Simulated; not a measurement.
Initial-state core-level shifts of the lawrencium ion Lr2+ when its valence configuration changes from [Rn] 5f14 7s1. Method: non-relativistic Kohn-Sham, BLYP, spin-polarised, spherical densities, point nucleus; open shells are filled with parallel spins first (spin-orbit coupling, left out, can overturn this in heavy ions); relativity is left out, which matters for an element this heavy; computed with a radial shooting solver on a logarithmic mesh with Libxc functionals. Shifts are changes of the shell-averaged eigenvalues in eV (positive: less bound); the change of the density at the nucleus, which sets a Mossbauer isomer shift, is in e/bohr^3, on a base of 7.917e+05.

| valence | 2p | 4p | 5s | 5p | density at nucleus |
|---|---|---|---|---|---|
| 5f14 6d1 | +3.027 | +2.989 | +2.995 | +2.998 | -20.70 |
| 5f14 7p1 | -0.967 | -0.971 | -0.969 | -0.969 | -18.03 |
| 5f13 6d1 7s1 | -7.670 | -7.922 | -7.407 | -7.317 | +16.33 |
| 5f13 7s1 7p1 | -11.868 | -12.067 | -11.542 | -11.454 | +20.86 |
| 5f14 6d0.5 7s0.5 | +1.528 | +1.508 | +1.511 | +1.513 | -10.61 |
| 5f14 7s0.5 7p0.5 | -0.486 | -0.487 | -0.486 | -0.486 | -9.03 |
| 5f13 6d1 7p1 | -8.607 | -8.864 | -8.346 | -8.256 | -3.42 |
| 5f13.5 6d1 7p0.5 | -2.738 | -2.887 | -2.644 | -2.599 | -12.21 |
| 5f12.5 6d1 7s1 7p0.5 | -13.670 | -14.023 | -13.198 | -13.059 | +26.91 |

Timing: 10 timed runs behind this took 0.26 to 0.29 s of wall time each (median 0.28 s), on one thread (processor not recorded).
